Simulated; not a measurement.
`CC[O][Al]([Cl])[Cl]` + `C[SeH]` → `C[Se][Al]([Cl])[Cl]` + `CCO`  (ligand exchange at the Al–O bond)

Gas-phase electronic energies from the program, PBE0-D4/def2-TZVP geometries. CBS: MP2 limit from def2 TZ/QZ plus the TZ coupled-cluster correction, frozen cores. DFT in def2-TZVPP. B3LYP here is the variant with VWN-RPA as its local correlation; programs differ in this. HSE06 is defined as in plane-wave codes. For Se outer-core shells are correlated without core-valence functions, which leaves a few kJ/mol of doubt a bond. Scalar relativity is left out up to krypton. One conformer a species, not always the lowest.

`CC[O][Al]([Cl])[Cl]`:

Z-matrix (Å, degrees):
```
C
C 1 1.511
H 1 1.093 2 110.9
H 1 1.092 2 110.5 3 -120.2
H 1 1.093 2 110.4 3 119.8
O 2 1.409 1 110.9 3 63.2
H 2 1.097 1 110.1 3 -59.6
H 2 1.095 1 110.1 3 -177.7
Al 6 1.665 2 135.4 1 -106.3
Cl 9 2.081 6 120.7 2 -2.0
Cl 9 2.071 6 119.3 2 178.2
```

`C[SeH]`:

Cartesian coordinates in Å:
```
C -0.347 -0.351 -0.233
Se 1.408 0.310 0.294
H -0.961 -0.548 0.643
H -0.169 -1.284 -0.765
H -0.837 0.355 -0.900
H 0.906 1.517 0.962
```

`C[Se][Al]([Cl])[Cl]`:

Cartesian coordinates in Å:
```
C 0.939 0.937 -0.725
Se -0.511 1.213 0.574
Al -1.135 -0.955 0.907
Cl -2.648 -1.389 2.268
Cl -0.234 -2.517 -0.145
H 0.790 0.015 -1.280
H 1.887 0.909 -0.195
H 0.912 1.787 -1.403
```

`CCO`:

Cartesian coordinates in Å:
```
C -0.550 0.259 0.681
C 0.368 -0.509 -0.244
O 0.424 0.041 -1.544
H -0.606 -0.223 1.661
H -1.558 0.315 0.264
H -0.188 1.280 0.836
H 0.005 -1.531 -0.375
H 1.375 -0.579 0.193
H 0.730 0.949 -1.473
```

Task: Is it downhill or uphill in electronic energy at CCSD(T)/CBS, and by how much? (An estimate is asked.)

Result: Computed: Uphill: ΔE = +0.16 eV.

Task: What do these levels give: revPBE-D4, B3LYP-D4, PBE-QIDH, r2SCANh, HSE06, BHLYP, MP2/def2-SVP, CCSD/def2-SVP, HF/def2-TZVPP, SCS-MP2/def2-TZVPP, CCSD(T)/def2-TZVPP, HF/def2-QZVPP? (Best estimate.)

Result: Computed: revPBE-D4 0.08, B3LYP-D4 0.22, PBE-QIDH 0.13, r2SCANh 0.17, HSE06 0.09, BHLYP 0.28, MP2/def2-SVP 0.25, CCSD/def2-SVP 0.29, HF/def2-TZVPP 0.31, SCS-MP2/def2-TZVPP 0.24, CCSD(T)/def2-TZVPP 0.21, HF/def2-QZVPP 0.33 eV.

Largest T1 diagnostic among the species: 0.010.

Leaving LDA and LC-ωPBE aside and taking each functional with its dispersion term where it has one, the values, not all of them listed here, spread over 0.22 eV, from PBE-D4 to CAM-B3LYP-D4. In def2-TZVPP, CCSD(T) changes the Hartree–Fock value by −0.10 eV (the triples alone add −0.03 eV) and MP2 changes it by −0.13 eV.

Wall times of runs on species here (6 to 11 atoms): revPBE-D4/def2-TZVPP single point (4 runs), 1.3 to 2.4 s each; PBE0-D4/def2-TZVPP single point (4 runs), 1.5 to 4.6 s each; CAM-B3LYP-D4/def2-TZVPP single point (4 runs), 1.8 to 5.5 s each; B3LYP-D4/def2-TZVPP single point (4 runs), 2 to 6.5 s each; PBE0-D4/def2-TZVP relaxation (4 runs), 9.5 to 34 s each; PBE0-D4/def2-TZVP vibrational analysis (4 runs), 43 s to 3.1 min each. They ran on 2 to 4 threads of Arm Neoverse V1 or Intel Xeon at 2.8 GHz (where recorded). Some hosts were shared, and the program was a development build.
